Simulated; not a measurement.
C3H6Si, SMILES `C=C[Si]C` (charge 0, multiplicity 3).

Cartesian coordinates (Å):
```xyz
10

C      1.6888    -0.4271     0.2027
C      1.2206     0.7849    -0.1641
Si    -0.5466     1.2163    -0.2942
C     -1.8293    -0.1151     0.1099
H      2.7523    -0.6282     0.2651
H      1.0310    -1.2517     0.4516
H      1.9391     1.5649    -0.3997
H     -1.7211    -0.9617    -0.5721
H     -2.8394     0.2814     0.0097
H     -1.6954    -0.4637     1.1367
```
Charge 0, spin multiplicity 3.

For this triplet the (2e,2o) active space holds a single configuration, so CASSCF equals ROHF. Give the CASSCF energy and the corrected energy for frozen-core SC-NEVPT2@CASSCF(2e,2o)/cc-pVTZ // B3LYP-D3(BJ)/def2-TZVP.


```yaml
CASSCF energy: -405.9910 Ha
corrected_energy: -406.5742 Ha
```
